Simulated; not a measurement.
Species: Pu12+. Configuration: [Xe] 4f14 5d9 6s2 6p3 (not the ground configuration).

Method: scalar-relativistic Kohn-Sham, PBE, spin-polarised, spherical densities, finite nucleus; open shells are filled with parallel spins first (spin-orbit coupling, left out, can overturn this in heavy ions); Fermi nuclear charge, rms radius 5.8948 fm; computed with a radial shooting solver on a logarithmic mesh with Libxc functionals.

Energy parts (eV):
part                       energy
total                  -802969.37
kinetic                 951828.42
electron-nucleus      -2022117.62
Hartree                 280443.01
exchange-correlation    -13123.18

Orbitals (lengths in bohr, moments of r in powers of bohr):
| orbital | occ. | eigenvalue (eV) | <r^2> | <1/r> |
|---|---|---|---|---|
| 1s up | 1 | -122389.0 | 0.0002464 | 127.4 |
| 1s down | 1 | -122388.7 | 0.0002464 | 127.4 |
| 2s up | 1 | -23250.19 | 0.003670 | 30.06 |
| 2s down | 1 | -23249.83 | 0.003670 | 30.06 |
| 2p up | 3 | -19221.23 | 0.003317 | 24.83 |
| 2p down | 3 | -19220.84 | 0.003317 | 24.83 |
| 3s up | 1 | -6072.169 | 0.02350 | 11.06 |
| 3s down | 1 | -6071.918 | 0.02350 | 11.06 |
| 3p up | 3 | -4958.878 | 0.02539 | 9.599 |
| 3p down | 3 | -4958.603 | 0.02539 | 9.599 |
| 3d up | 5 | -4021.368 | 0.02118 | 8.883 |
| 3d down | 5 | -4021.029 | 0.02118 | 8.882 |
| 4s up | 1 | -1723.588 | 0.1078 | 4.840 |
| 4s down | 1 | -1723.137 | 0.1078 | 4.840 |
| 4p up | 3 | -1359.601 | 0.1264 | 4.238 |
| 4p down | 3 | -1359.157 | 0.1263 | 4.239 |
| 4d up | 5 | -1003.363 | 0.1373 | 3.830 |
| 4d down | 5 | -1002.861 | 0.1373 | 3.831 |
| 4f up | 7 | -630.2709 | 0.1343 | 3.493 |
| 4f down | 7 | -629.7424 | 0.1341 | 3.494 |
| 5s up | 1 | -544.7157 | 0.4471 | 2.222 |
| 5s down | 1 | -543.1194 | 0.4465 | 2.224 |
| 5p up | 3 | -428.4228 | 0.5596 | 1.930 |
| 5p down | 3 | -426.6775 | 0.5580 | 1.932 |
| 5d up | 5 | -306.9322 | 0.7298 | 1.649 |
| 5d down | 4 | -304.8885 | 0.7242 | 1.654 |
| 6s up | 1 | -225.7453 | 1.681 | 1.093 |
| 6s down | 1 | -221.6573 | 1.674 | 1.099 |
| 6p up | 3 | -187.4447 | 2.137 | 0.9560 |
| 6p down | 0 | -183.1359 | 2.149 | 0.9548 |

The highest occupied level is 6p up at -187.44 eV. The electron density at the nucleus is 8.028e+06 e/bohr^3 (large components only). Spin moment in Bohr magnetons: 4. The density falls to 0.001 e/bohr^3 at r = 2.61 bohr. The spin density at the nucleus is -60.13 e/bohr^3 (1s -10.09, 2s -2.56, 3s 4.09, 4s 7.33, 5s -15.89, 6s -43.02). Summed over all electrons, <r^2> = 25.22 bohr^2, which gives a Langevin (diamagnetic) susceptibility term of -20 x 10^-6 cm^3/mol.

The run behind this took 0.23 s of wall time on one thread (processor not recorded).
